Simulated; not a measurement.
Question: Isoelectronic series with 6 electrons, all held in the configuration [He] 2s2 2p2, which need not be the ground one along the series. Calculated with a radial shooting solver on a logarithmic mesh with Libxc functionals: Dirac Kohn-Sham, BLYP, spin-unpolarised, spherical densities, point nucleus; open shells are shared between the two j in proportion to 2j + 1. Total energies (hartree) and orbital eigenvalues (hartree) (* marks an orbital that is empty in some or all of the ions):

ion,E (hartree),3p1/2*,3s1/2*,2p3/2,2p1/2,2s1/2,1s1/2
Pu88+,-14912.7862,-507.7036,-513.5202,-1034.703,-1204.049,-1220.745,-4915.552
Am89+,-15295.0872,-521.1009,-527.0369,-1058.488,-1237.015,-1254.105,-5042.695
Cm90+,-15685.1470,-534.7684,-540.8268,-1082.565,-1270.727,-1288.225,-5172.444
Bk91+,-16083.1947,-548.7136,-554.8975,-1106.935,-1305.208,-1323.128,-5304.877
Cf92+,-16489.4741,-562.9444,-569.2573,-1131.600,-1340.486,-1358.841,-5440.074
Es93+,-16904.2441,-577.4692,-583.9146,-1156.559,-1376.587,-1395.394,-5578.125
Md95+,-17760.3794,-607.4370,-614.1590,-1207.369,-1451.379,-1471.138,-5863.161
No96+,-18202.3547,-622.8996,-629.7662,-1233.220,-1490.135,-1510.397,-6010.352
Lr97+,-18654.0445,-638.6956,-645.7112,-1259.372,-1529.844,-1550.630,-6160.808
Rf98+,-19115.8113,-654.8365,-662.0061,-1285.823,-1570.546,-1591.876,-6314.649
Db99+,-19588.0449,-671.3347,-678.6635,-1312.576,-1612.282,-1634.179,-6472.006
Sg100+,-20071.1653,-688.2035,-695.6971,-1339.632,-1655.096,-1677.584,-6633.022
Bh101+,-20565.6267,-705.4574,-713.1216,-1366.991,-1699.037,-1722.143,-6797.846
Hs102+,-21071.9206,-723.1117,-730.9532,-1394.656,-1744.158,-1767.909,-6966.646

Estimate the row of Fm94+.

Answer: E (hartree) -17327.7809; 3p1/2* -592.2969; 3s1/2* -598.8786; 2p3/2 -1181.815; 2p1/2 -1413.541; 2s1/2 -1432.815; 1s1/2 -5719.121.

Timing: 15 timed runs behind this needed 0.05 s of wall time each, on one thread (processor not recorded).
